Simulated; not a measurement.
Species: the manganese ion Mn3+. Configuration: [Ar] 3d4. All-electron calculation, Dirac Kohn-Sham, PBEsol, spin-unpolarised, spherical densities, finite nucleus; open shells fill j = l - 1/2 first; Fermi nuclear charge, rms radius 3.7057 fm. Program: a radial shooting solver on a logarithmic mesh with Libxc functionals.

Normalised radial functions P(r) = r R(r) (large component), r in bohr:

```
   r/bohr * 3d5/2 (the largest magnitude, 0.958, reaches the edge; | marks zero)
 0.005016 *
 0.006531 *
 0.008437 *
  0.01099 *
  0.01431 *
  0.01848 *
  0.02406 *
  0.03133 *
  0.04047 *
   0.0527 |*
  0.06862 |*
  0.08864 |  *
   0.1154 |    *
   0.1491 |        *
   0.1942 |              *
   0.2528 |                      *
   0.3266 |                               *
   0.4252 |                                          *
   0.5537 |                                                  *
   0.7153 |                                                      *
   0.9314 |                                                    *
    1.213 |                                           *
    1.567 |                               *
     2.04 |                   *
    2.635 |         *
    3.431 |   *
    4.468 |*
    5.771 *
    7.515 *
```

3d5/2 (empty): eigenvalue -41.061 eV, 0 radial nodes, <r> = 1.04 bohr, 90 % of the charge inside 1.75 bohr.

The run behind this needed 0.16 s (wall time) on one thread (processor not recorded).
